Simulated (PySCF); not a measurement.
Geometries of 4 isomers of C2H10N2Si, from PySCF 2.14.0, PBE0-D3(BJ)/def2-SVP geometry optimisation, gas phase. One conformer each, no zero-point energy, no frequencies.

Task: Which isomer lies lowest at this level?
A.
```xyz
15
angstrom
C      1.622   -0.289    0.629
Si    -0.156   -0.138    0.033
C     -0.341    1.476   -0.914
N     -0.703   -1.373   -1.055
N     -1.132   -0.315    1.455
H      1.885    0.511    1.341
H      2.326   -0.221   -0.215
H      1.786   -1.255    1.132
H     -0.022    2.334   -0.300
H      0.279    1.478   -1.827
H     -1.386    1.642   -1.217
H     -0.491   -1.312   -2.044
H     -0.712   -2.338   -0.743
H     -2.141   -0.259    1.382
H     -0.809    0.061    2.339
```
B.
```xyz
15
angstrom
C     -2.258   -0.445   -0.380
C     -1.236    0.644   -0.084
N      0.073    0.411   -0.650
Si     1.394   -0.386    0.124
N      2.857    0.254   -0.527
H     -3.240   -0.205    0.059
H     -1.929   -1.414    0.027
H     -2.397   -0.572   -1.466
H     -1.122    0.752    1.008
H     -1.626    1.617   -0.439
H      0.098    0.467   -1.663
H      1.118   -0.176    1.586
H      1.543   -1.866   -0.088
H      3.689   -0.321   -0.570
H      3.084    1.238   -0.441
```
C.
```xyz
15
angstrom
C     -2.723    0.275   -0.085
N     -1.320    0.598   -0.034
Si    -0.032   -0.461    0.407
N      1.360   -0.022   -0.512
C      2.733   -0.079   -0.079
H     -3.213    0.701   -0.979
H     -2.850   -0.817   -0.142
H     -3.294    0.618    0.799
H     -1.118    1.591   -0.067
H     -0.619   -1.827    0.189
H      0.466   -0.412    1.825
H      1.241    0.110   -1.510
H      3.299    0.819   -0.385
H      3.285   -0.961   -0.456
H      2.773   -0.122    1.020
```
D.
```xyz
15
angstrom
C     -1.205   -1.183   -0.830
N     -0.431   -0.202   -0.119
C     -1.207    0.700    0.692
Si     1.286   -0.319    0.082
N      1.954    1.270    0.122
H     -1.955   -0.701   -1.486
H     -0.555   -1.802   -1.467
H     -1.760   -1.867   -0.154
H     -1.753    0.183    1.508
H     -0.550    1.458    1.143
H     -1.962    1.234    0.083
H      1.718   -1.215   -1.040
H      1.770   -0.920    1.372
H      1.898    1.900   -0.669
H      2.744    1.480    0.720
```

Result: A. That is `C[Si](C)(N)N`, 24.6 kcal/mol below the next.

| SMILES | atoms numbered as above | E (Eh) | relative (kcal/mol) | relative (kJ/mol) | dipole (D) |
| --- | --- | --- | --- | --- | --- |
| C[Si](C)(N)N | [CH3:1][Si:2]([CH3:3])([NH2:4])[NH2:5] | -480.73818 | 0.0 | 0.0 | 0.03 |
| CCN[SiH2]N | [CH3:1][CH2:2][NH:3][SiH2:4][NH2:5] | -480.69895 | 24.6 | 103.0 | 1.05 |
| CN(C)[SiH2]N | [CH3:1][N:2]([CH3:3])[SiH2:4][NH2:5] | -480.68881 | 31.0 | 129.6 | 1.06 |
| CN[SiH2]NC | [CH3:1][NH:2][SiH2:3][NH:4][CH3:5] | -480.68355 | 34.3 | 143.4 | 1.33 |

As drawn, the lowest has an Si–C bond, which the highest lacks.

Cost: 4 timed runs behind this (PBE0-D3(BJ)/def2-SVP geometry optimisation; inputs of 15 atoms) took 42 to 70 s of wall time each, on one thread of various Arm Neoverse and Intel Xeon processors (where recorded). Some hosts were shared with other jobs, which can slow a run.
